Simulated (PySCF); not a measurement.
C₇H₆O₃.
Bonds: O1–C2 (double), C2–O3, O3–C4, C4–C5 (aromatic), C5–C6 (aromatic), C6–C7 (aromatic), C7–O8, C7–C9 (aromatic), C9–C10 (aromatic), C4–C10 (aromatic). Hydrogens: H11 on C2; H12 on C5; H13 on C6; H14 on O8; H15 on C9; H16 on C10.

All values: wB97X-D/def2-SVPD (PySCF, non-relativistic), on one gas-phase PBE0-D3(BJ)/def2-SVP geometry that isn't relaxed in the solvent. The solvent is an IEF-PCM continuum (cavity from Bondi-type radii × 1.2). The model holds no explicit solvent molecules, cavitation or dispersion.

Gas phase at wB97X-D/def2-SVPD: HOMO -8.31 eV, LUMO 1.09 eV, dipole 0.97 D.

Question: What does the continuum do to the energy, the frontier levels and the dipole at wB97X-D/def2-SVPD in chloroform and acetonitrile?

Answer: 
```json
{"solvent": "chloroform", "ε": "4.711", "E(solvent) − E(gas) (kcal/mol)": "-6.07", "polarisation term (kcal/mol)": "-6.72", "distortion of the solute (kcal/mol)": "0.65", "HOMO (eV)": "-8.27", "LUMO (eV)": "1.12", "dipole (D)": "1.15"}
{"solvent": "acetonitrile", "ε": "35.69", "E(solvent) − E(gas) (kcal/mol)": "-8.51", "polarisation term (kcal/mol)": "-9.81", "distortion of the solute (kcal/mol)": "1.30", "HOMO (eV)": "-8.28", "LUMO (eV)": "1.11", "dipole (D)": "1.20"}
```

The polarisation term is half the interaction of the solute with the surface charges that it induces; the rest is the cost of distorting the solute's density. The sum is the electrostatic part of solvation alone. From chloroform to acetonitrile the lowering changes by a factor 1.40, Onsager's factor (ε − 1)/(2ε + 1) by 1.35 and ε itself by 7.6.

Question: How does the static polarisability (wB97X-D/def2-SVPD, frozen core, with the continuum's full static response) change?

Answer: 
| medium | isotropic (au) | principal values (au) | ⟨r²⟩ of the electrons (bohr²) |
| --- | --- | --- | --- |
| gas | 93.1 | 53.8, 97.6, 128.0 | 1619.5 |
| chloroform | 116.7 | 66.5, 126.1, 157.5 | 1618.6 |
| acetonitrile | 127.8 | 74.8, 139.7, 168.9 | 1618.2 |

The isotropic value in acetonitrile is 1.37 times the gas-phase one; no cavity-field correction is applied. ⟨r²⟩ is taken about the centre of nuclear charge.

Hardware: an Arm Neoverse V1 with one thread, on a shared host. Cost: 61 s, 1.2 GiB resident at most. This is the whole response run at wB97X-D/def2-SVPD in acetonitrile, SCF included.

The values belong to the conformer `[O:1]=[CH:2][O:3][c:4]1[cH:5][cH:6][c:7]([OH:8])[cH:9][cH:10]1`: O1–C2–O3–C4 0°, C2–O3–C4–C5 -2°, H–O8–C7–C6 1°.

wB97X-D is run here without its empirical dispersion term; that term would change no orbital, density or response property at a fixed geometry.
